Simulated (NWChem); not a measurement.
Species: CH₆AsBO; SMILES CB(O)[AsH2]

```xyz
10

B      0.0939    -1.0446     0.0013
As     0.0709     1.0176     0.1118
H     -0.8889     1.1847    -1.0558
H      1.3105     1.2389    -0.7500
C     -1.2499    -1.8544     0.0151
H     -2.0106    -1.4100     0.6756
H     -1.0921    -2.9062     0.2985
H     -1.6804    -1.8426    -1.0021
O      1.2590    -1.7343    -0.0118
H      2.0461    -1.1827    -0.0612
```
Atoms are numbered in this order, from 1.

All runs use the structure optimised with PBE0/def2-SVP.

Give the principal values of the shielding tensors (ppm) of B1, As2, C5, O9 from B3LYP/6-31G* (spherical d), GIAO (NWChem), with their diamagnetic and paramagnetic parts as GIAO splits them.


```tsv
atom	σ11	σ22	σ33	isotropic	diamagnetic	paramagnetic
B1	0.3	58.3	101.1	53.2	194.2	-140.9
As2	1759.7	1952.5	2057.2	1923.1	2878.0	-954.9
C5	162.7	178.2	197.2	179.4	250.6	-71.2
O9	-32.5	154.5	259.7	127.2	389.6	-262.4
```
